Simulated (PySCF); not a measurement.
F$_{4}$OW, triplet, at a GFN2-xTB geometry (such geometries of metal compounds can be far from the true shape) (an excited state: with d⁰ tungsten(VI), the ground state is a closed-shell singlet) (core potentials on W).

The PySCF input:
```python
from pyscf import gto, scf

mol = gto.M(
    atom='''
W     0.005982   -0.119436    0.006868
O     0.771866   -0.294012    1.585369
F    -1.384011    0.593294   -0.988063
F     0.840760    1.655764    0.577823
F     1.083755    0.380215   -1.469503
F    -1.275795   -1.385898    0.414055
''',
    basis='def2-svp',
    ecp={'W': 'def2-svp'},
    charge=0,
    spin=2,
    verbose=4,
)

mf = scf.UHF(mol)
mf.kernel()
```

**Question.** What does this run give for the HOMO energy, dipole moment, total energy, Mulliken (on the basis functions themselves) charges in atom order, number of basis functions?

**Answer.** 
The HOMO energy comes out as -13.37 eV and the dipole moment is 3.81 D. The total energy is -538.6626 Eh and the Mulliken (on the basis functions themselves) charges in atom order is W1 2.13, O2 -0.25, F3 -0.46, F4 -0.50, F5 -0.46, F6 -0.46. The number of basis functions comes out as 102.

These values belong to the state on which the SCF converged, which isn't shown to be the lowest triplet.
